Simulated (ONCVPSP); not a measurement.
# Pseudopotential generation for Ra: ONCV, PBE, scalar-relativistic.

ONCVPSP 4.0.1 was run on this input:

```
# ATOM AND REFERENCE CONFIGURATION
# atsym  z   nc   nv     iexc    psfile
  Ra 88.00   13    3        4      upf
#
#   n    l    f
    1    0    2.00
    2    0    2.00
    2    1    6.00
    3    0    2.00
    3    1    6.00
    3    2   10.00
    4    0    2.00
    4    1    6.00
    4    2   10.00
    4    3   14.00
    5    0    2.00
    5    1    6.00
    5    2   10.00
    6    0    2.00
    6    1    6.00
    7    0    2.00
#
# PSEUDOPOTENTIAL AND OPTIMIZATION
# lmax
    2
#
#   l,   rc,      ep,       ncon, nbas, qcut
    0    2.70    0.00    4    8    3.60
    1    2.00    0.00    4    8    4.40
    2    2.00    0.03    3    6    5.50
#
# LOCAL POTENTIAL
# lloc, lpopt,  rc(5),   dvloc0
    2    5    2.00    0.00
#
# VANDERBILT-KLEINMAN-BYLANDER PROJECTORs
# l, nproj, debl
    0    2    2.90
    1    2    3.70
    2    0    2.40
#
# MODEL CORE CHARGE
# icmod, fcfact, rcfact
    3    5.50    1.65
#
# LOG DERIVATIVE ANALYSIS
# epsh1, epsh2, depsh
   -3.00    5.00    0.02
#
# OUTPUT GRID
# rlmax, drl
    6.00    0.01
#
# TEST CONFIGURATIONS
# ncnf
    4
# nvcnf
#   n    l    f
    3
    6    0    2.00
    6    1    6.00
    7    0    1.00
#
    3
    6    0    2.00
    6    1    6.00
    7    0    0.00
#
    3
    6    0    2.00
    6    1    6.00
    7    0    1.50
#
    4
    6    0    2.00
    6    1    6.00
    7    0    0.00
    7    1    2.00
#
```

Command:

```bash
oncvpsp.x < Ra.dat > Ra.out
```

The program printed (shortened: citation, most of the input echo, consistency checks and plot data are left out):

```
ONCVPSP  (Optimized Norm-Conservinng Vanderbilt PSeudopotential)
scalar-relativistic version 4.0.1

#   n    l    f        energy (Ha)
    1    0    2.00    -3.8309009E+03
    2    0    2.00    -7.0402255E+02
    2    1    6.00    -5.9288558E+02
    3    0    2.00    -1.7463542E+02
    3    1    6.00    -1.4342973E+02
    3    2   10.00    -1.1457413E+02
    4    0    2.00    -4.2846105E+01
    4    1    6.00    -3.2640982E+01
    4    2   10.00    -2.1766859E+01
    4    3   14.00    -1.0014265E+01
    5    0    2.00    -8.9099918E+00
    5    1    6.00    -5.8659073E+00
    5    2   10.00    -2.5431269E+00
    6    0    2.00    -1.2849717E+00
    6    1    6.00    -6.0928112E-01
    7    0    2.00    -1.2059893E-01

Reference configufation results
  iterations    23
  all-electron total energy (Ha)   -2.49743103D+04

Begin loop to  construct optimized pseudo wave functions
and semi-local pseudopoentials for all angular momenta

Calculating optimized projector #   1

 for l=   0

    Fraction of norm inside rc  0.956897
    Optimizing pswf for qcut=   3.60 a_B^-1,  ecut=   6.46 Ha
    Residual kinetic energy error=  1.31D-04 Ha

    Energy error per electron        Cutoff
         Ha          eV             Ha
         0.01000     0.27211        1.98
         0.00100     0.02721        5.05
         0.00010     0.00272        7.82
         0.00001     0.00027       23.19

Calculating optimized projector #   2

 for l=   0

    Fraction of norm inside rc  0.072103
    Optimizing pswf for qcut=   3.60 a_B^-1,  ecut=   6.46 Ha
    Residual kinetic energy error=  1.39D-04 Ha

    Energy error per electron        Cutoff
         Ha          eV             Ha
         0.01000     0.27211        1.60
         0.00100     0.02721        4.88
         0.00010     0.00272        7.28
         0.00001     0.00027       24.59

   Wellstate for l =  1  n =  8
     eigenvalue =   3.0907
     asymptotic potential =   3.5907
     half-point radius =  3.2925

Calculating optimized projector #   1

 for l=   1

    Fraction of norm inside rc  0.486872
    Optimizing pswf for qcut=   4.40 a_B^-1,  ecut=   9.67 Ha
    Residual kinetic energy error=  1.08D-03 Ha

    Energy error per electron        Cutoff
         Ha          eV             Ha
         0.01000     0.27211        6.69
         0.00100     0.02721        9.86
         0.00010     0.00272       41.13
         0.00001     0.00027       51.44

Calculating optimized projector #   2

 for l=   1

    Fraction of norm inside rc  0.114893
    Optimizing pswf for qcut=   4.40 a_B^-1,  ecut=   9.67 Ha
    Residual kinetic energy error=  1.62D-02 Ha

    Energy error per electron        Cutoff
         Ha          eV             Ha
         0.01000     0.27211       10.23
         0.00100     0.02721       19.63
         0.00010     0.00272       50.90
         0.00001     0.00027       61.01

   Wellstate for l =  2  n =  6
     eigenvalue =   0.0300
     asymptotic potential =   0.5300
     half-point radius =  5.0780

Calculating optimized projector #   1

 for l=   2

    Fraction of norm inside rc  0.136430
    Optimizing pswf for qcut=   5.51 a_B^-1,  ecut=  15.16 Ha
    Residual kinetic energy error=  2.17D-04 Ha

    Energy error per electron        Cutoff
         Ha          eV             Ha
         0.01000     0.27211        2.82
         0.00100     0.02721       11.84
         0.00010     0.00272       29.53
         0.00001     0.00027       64.07

Construct Vanderbilt / Kleinmman-Bylander projectors

B matrix Hermiticity error, ll=   0
   1   2    8.1595E-05

  Orthonormal projector coefficients  3.4105E+00 -6.1357E-01

B matrix Hermiticity error, ll=   1
   1   2   -4.1131E-04

  Orthonormal projector coefficients  5.0515E+00 -8.3939E-01

Model core correction analysis
  based on d2Exc/dn_idn_j

d2excae - all-electron derivatives

   -2.335909D-02   -1.855409D-02   -1.455308D-03
   -1.855395D-02   -2.065963D-02   -3.320317D-03
   -1.454799D-03   -3.318882D-03   -2.393811D-02

d2excps - pseudofunction derivatives with no core correction

   -3.940762D-02   -2.207830D-02   -3.077450D-03
   -2.207854D-02   -2.307864D-02   -3.636523D-03
   -3.078569D-03   -3.635081D-03   -2.411986D-02

rms 2nd derivative error    5.713051E-03

rmatch, rhocmatch    1.4658    2.0680

Teter function model core charge with specified parameters

d2excps - pseudofunction derivatives with core correction

   -1.675191D-02   -1.233408D-02   -1.462029D-03
   -1.233398D-02   -1.500134D-02   -3.069567D-03
   -1.461718D-03   -3.068651D-03   -2.312871D-02

rms 2nd derivative error    4.134252E-03

Pseudoatom total energy  -24.690796

Diagnostic tests using Vanderbilt-Kleinman-Bylander pseudopotentials
  1 or more projectors used as specified by nproj input data

   l    rcore       rmatch      e in        delta e   norm test  slope test

   0   2.7143959   2.7968108  -1.2849717   0.0000003   1.0001239   1.0001187
   0   2.7143959   2.7968108  -0.1205989   0.0000007   1.0000173   1.0000147

   1   2.0006733   2.0614180  -0.6092811   0.0000459   1.0000819   1.0003484
   1   2.0006733   2.0614180   3.0907189   0.0001243   1.0002493   1.0002493

   2   2.0006733   2.0614180   0.0300000  -0.0001427   0.9999670   0.9999670

 Testing for bound ghosts
   n   l    E NL Schr. Eq   E Basis Diag.   E Cutoff

   1   0       -1.284971       -1.284904     35.94
   2   0       -0.120598       -0.106028     35.94

   2   1       -0.609235       -0.608668     75.35

 Testing for highly-localized positive-energy ghosts
       l    <radius>/rc     E Basis Diag.   E Cutoff

Test configuration 0

   n   l     f        eae           eps        diff
   1   0  2.0000-3830.90094581
   2   0  2.0000 -704.02254607
   2   1  6.0000 -592.88558064
   3   0  2.0000 -174.63541542
   3   1  6.0000 -143.42973143
   3   2 10.0000 -114.57413411
   4   0  2.0000  -42.84610549
   4   1  6.0000  -32.64098220
   4   2 10.0000  -21.76685889
   4   3 14.0000  -10.01426514
   5   0  2.0000   -8.90999178
   5   1  6.0000   -5.86590726
   5   2 10.0000   -2.54312686
   6   0  2.0000   -1.28497173   -1.28497139    3.44D-07
   6   1  6.0000   -0.60928112   -0.60923520    4.59D-05
   7   0  2.0000   -0.12059893   -0.12059822    7.02D-07

    Total energies and differences
      AE_ref= -2.49743103D+04  AE_tst= -2.49743103D+04  dif=  0.00D+00
      PS_ref= -2.46907956D+01  PS_tst= -2.46907956D+01  dif=  2.13D-14
      PSP excitation error= -2.13D-14

Test configuration 1

   n   l     f        eae           eps        diff
   1   0  2.0000-3831.11208771
   2   0  2.0000 -704.23353264
   2   1  6.0000 -593.09655715
   3   0  2.0000 -174.84636500
   3   1  6.0000 -143.64067711
   3   2 10.0000 -114.78508317
   4   0  2.0000  -43.05696922
   4   1  6.0000  -32.85182607
   4   2 10.0000  -21.97768594
   4   3 14.0000  -10.22508493
   5   0  2.0000   -9.12050053
   5   1  6.0000   -6.07626928
   5   2 10.0000   -2.75315950
   6   0  2.0000   -1.49371631   -1.49460518   -8.89D-04
   6   1  6.0000   -0.81570177   -0.81569680    4.97D-06
   7   0  1.0000   -0.28321674   -0.28403067   -8.14D-04

    Total energies and differences
      AE_ref= -2.49743103D+04  AE_tst= -2.49741101D+04  dif=  2.00D-01
      PS_ref= -2.46907956D+01  PS_tst= -2.44903574D+01  dif=  2.00D-01
      PSP excitation error= -3.10D-04

Test configuration 2

   n   l     f        eae           eps        diff
   1   0  2.0000-3831.35967005
   2   0  2.0000 -704.48080411
   2   1  6.0000 -593.34380972
   3   0  2.0000 -175.09355671
   3   1  6.0000 -143.88786117
   3   2 10.0000 -115.03227425
   4   0  2.0000  -43.30398702
   4   1  6.0000  -33.09880451
   4   2 10.0000  -22.22463120
   4   3 14.0000  -10.47201574
   5   0  2.0000   -9.36681515
   5   1  6.0000   -6.32229822
   5   2 10.0000   -2.99855427
   6   0  2.0000   -1.73618819   -1.74038624   -4.20D-03
   6   1  6.0000   -1.05320931   -1.05490886   -1.70D-03

    Total energies and differences
      AE_ref= -2.49743103D+04  AE_tst= -2.49737372D+04  dif=  5.73D-01
      PS_ref= -2.46907956D+01  PS_tst= -2.41152240D+01  dif=  5.76D-01
      PSP excitation error= -2.55D-03

Test configuration 3

   n   l     f        eae           eps        diff
   1   0  2.0000-3831.00144089
   2   0  2.0000 -704.12298099
   2   1  6.0000 -592.98601152
   3   0  2.0000 -174.73583655
   3   1  6.0000 -143.53015106
   3   2 10.0000 -114.67455501
   4   0  2.0000  -42.94649373
   4   1  6.0000  -32.74136276
   4   2 10.0000  -21.86723292
   4   3 14.0000  -10.11463637
   5   0  2.0000   -9.01024266
   5   1  6.0000   -5.96610098
   5   2 10.0000   -2.64319147
   6   0  2.0000   -1.38455332   -1.38480169   -2.48D-04
   6   1  6.0000   -0.70798001   -0.70784838    1.32D-04
   7   0  1.5000   -0.19930253   -0.19951308   -2.11D-04

    Total energies and differences
      AE_ref= -2.49743103D+04  AE_tst= -2.49742305D+04  dif=  7.97D-02
      PS_ref= -2.46907956D+01  PS_tst= -2.46110168D+01  dif=  7.98D-02
      PSP excitation error= -5.50D-05

Test configuration 4

   n   l     f        eae           eps        diff
   1   0  2.0000-3831.00019261
   2   0  2.0000 -704.12177273
   2   1  6.0000 -592.98474746
   3   0  2.0000 -174.73479469
   3   1  6.0000 -143.52910089
   3   2 10.0000 -114.67350652
   4   0  2.0000  -42.94547397
   4   1  6.0000  -32.74032540
   4   2 10.0000  -21.86618353
   4   3 14.0000  -10.11359119
   5   0  2.0000   -9.00903632
   5   1  6.0000   -5.96473425
   5   2 10.0000   -2.64152231
   6   0  2.0000   -1.38242308   -1.38454690   -2.12D-03
   6   1  6.0000   -0.70278263   -0.70288746   -1.05D-04
   7   1  2.0000   -0.07673866   -0.07681156   -7.29D-05

    Total energies and differences
      AE_ref= -2.49743103D+04  AE_tst= -2.49741335D+04  dif=  1.77D-01
      PS_ref= -2.46907956D+01  PS_tst= -2.45125995D+01  dif=  1.78D-01
      PSP excitation error= -1.40D-03
```

The run took about 3.9 s on one core of a shared server CPU.
